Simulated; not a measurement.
Gas-phase electronic energies from the program, PBE0-D4/def2-TZVP geometries. CBS: MP2 limit from def2 TZ/QZ plus the TZ coupled-cluster correction, frozen cores. This one scheme is used for every species. DFT in def2-TZVPP. Elements past krypton have def2 core potentials. For Mo outer-core shells are correlated without core-valence functions, which leaves a few kJ/mol of doubt a bond. Each species was taken in one conformer, which may not be the lowest.

Reaction (ligand exchange at a Mo–C bond): `[CH3][Mo]([CH3])(=[NH])=[NH]` + HCl → `[CH3][Mo](=[NH])(=[NH])[Cl]` + CH₄

CCSD(T)/CBS gives -167.5 kJ/mol.

(1) Another level gave -164.5 kJ/mol. Which?
A. SCS-MP2/def2-TZVPP
B. r2SCANh/def2-TZVPP
C. RPA@PBE/def2-TZVPP
D. ωB97M-V/def2-TZVPP

(2) What do rigid-rotor, harmonic-oscillator terms from PBE0-D4/def2-TZVP frequencies (298.15 K, 1 bar) make of the CCSD(T)/CBS value? (Estimate.)

Largest T1 diagnostic among the species: 0.022, so the coupled-cluster value is less sure than usual.

## Answers

(1) D. ωB97M-V -164.5, SCS-MP2/def2-TZVPP -177.8, r2SCANh -172.0, RPA@PBE/def2-TZVPP -158.7 kJ/mol.

(2) The calculation gave: ΔZPE = +11.8 kJ/mol, ΔH = -156.9 kJ/mol, ΔS = -6 J/(mol·K), ΔG = -155.1 kJ/mol.

At CCSD(T), def2-SVP lies −7.4 kJ/mol from the extrapolated value and def2-TZVPP +3.5 kJ/mol. Leaving LDA and LC-ωPBE aside and taking each functional with its dispersion term where it has one, the values, not all of them listed here, spread over 11.7 kJ/mol, from B97M-V to ωB97M-V. LDA lies +4.5 kJ/mol from PBE without D4.

CCSD(T)/CBS has its own doubt, a few kJ/mol and more with outer-core shells, so smaller differences from it don't rank the levels.

Wall times of runs on species here (2 to 13 atoms): PBE0-D4/def2-TZVPP single point (4 runs), 0.2 to 2.1 s each; B97M-V/def2-TZVPP single point (4 runs), 0.7 to 6 s each; PBE0-D4/def2-TZVP relaxation (4 runs), 0.65 to 16 s each; PBE0-D4/def2-TZVP vibrational analysis (4 runs), 1.5 s to 2.1 min each. They ran on 2 to 4 threads of Intel Xeon 6975P-C (where recorded). Some hosts were shared, so the times are rough. The program was a development build.
